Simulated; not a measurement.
Coupled-cluster diagnostics for NbCl2Me3 (C₃H₉Cl₂Nb).

Geometry of the singlet (r2SCAN-D4/def2-SVP):

```
atom   x (Å)   y (Å)   z (Å)
 Nb1  -0.002  -0.008  -0.008
 Cl2  -0.663  -1.541  -1.639
 Cl3   0.657   1.527   1.625
  C4   2.057  -0.389  -0.465
  H5   2.350   0.384  -1.202
  H6   2.199  -1.382  -0.918
  H7   2.697  -0.288   0.425
  C8  -0.998  -1.160   1.501
  H9  -1.426  -0.516   2.286
 H10  -0.218  -1.800   1.956
 H11  -1.783  -1.804   1.076
 C12  -1.059   1.548  -1.037
 H13  -2.085   1.544  -0.621
 H14  -1.116   1.352  -2.119
 H15  -0.609   2.536  -0.858
```

In the def2 sets Nb takes a core potential; there is no spin–orbit coupling. Correlated methods freeze 13 core orbitals; core or outer-core shells of Nb are correlated, in sets that lack core-valence functions.

Task: Estimate the CCSD(T) correlation energy, the shares of MP2 and (T), T1 and the reference's ⟨S²⟩ for: charge 0, singlet, own geometry in def2-SVP; charge 1, doublet, vertical in def2-SVP; and the rough time on 2 threads of AMD EPYC 7R13 on a shared host and a share (18 GiB) of an NVIDIA H100 80GB HBM3.

Result: 
```tsv
state	basis	correlation (eV)	MP2 share (%)	(T) share (%)	T1	⟨S²⟩ (pure)	wall time
charge 0, singlet, own geometry	def2-SVP	-31.145	91.5	3.7	0.019	0.00 (0.00)	8 s
charge 1, doublet, vertical	def2-SVP	-30.743	90.5	4.1	0.040	0.78 (0.75)	21 s
```
Customary marks for T1 are 0.02 (closed shells), 0.045 (open shells) and about 0.05 (3d metals). T1 exceeds 0.02 in 1 of 2 rows and 0.045 in 0; the higher it lies, the less the single-reference result can be trusted.
